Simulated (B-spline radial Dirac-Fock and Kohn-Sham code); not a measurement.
**Bk: photoemission with He I (21.22 eV) photons**

System: the Bk atom, configuration [Rn] 5f9 7s2.

Input of the calculation (task.json; shells as n, l, electrons):

```json
{"items": [{
  "Z": 97,
  "q": 0,
  "cfg": [[1, 0, 2], [2, 0, 2], [2, 1, 6], [3, 0, 2], [3, 1, 6], [3, 2, 10], [4, 0, 2], [4, 1, 6], [4, 2, 10], [4, 3, 14], [5, 0, 2], [5, 1, 6], [5, 2, 10], [5, 3, 9], [6, 0, 2], [6, 1, 6], [7, 0, 2]],
  "A": 247,
  "rrms": 5.8153,
  "do": ["binding", "quiet", "photo", "scan"],
  "hv": [21.22, 40.81, 60, 80, 100, 150, 200, 300, 400, 600, 800, 1000, 1253.6, 1486.9, 2000, 2984.4, 4000, 5414.7, 6000, 8047.8, 9251.7, 12000, 15000, 17479.3, 22162.9, 30000, 40000, 59318.2, 80000, 100000, 150000, 200000]
}]}
```

Run with: `python xray_run.py task.json out`

These are calculated numbers from a radial finite-basis atomic code; the model is Dirac-Hartree-Slater photoionisation with all multipoles and Dirac-Fock thresholds. The asymmetry parameter β is from the dipole term alone. Kinetic energies are from the vacuum level. Open shells are spread statistically over j, without multiplet splitting.

```csv
subshell,electrons,binding (eV),kinetic (eV),σ (kb),β
5f5/2,3.86,7.00,14.22,1580,1.28
5f7/2,5.14,5.46,15.76,?,?
7s,2,5.13,16.09,344,0.44
```

Task: What are σ and β for 5f7/2?

Result: σ = 2880 kb, the largest of all subshells and 60 % of the total, and β = 1.05.

At such low photon energies correlation between channels can change these cross sections by tens of per cent.
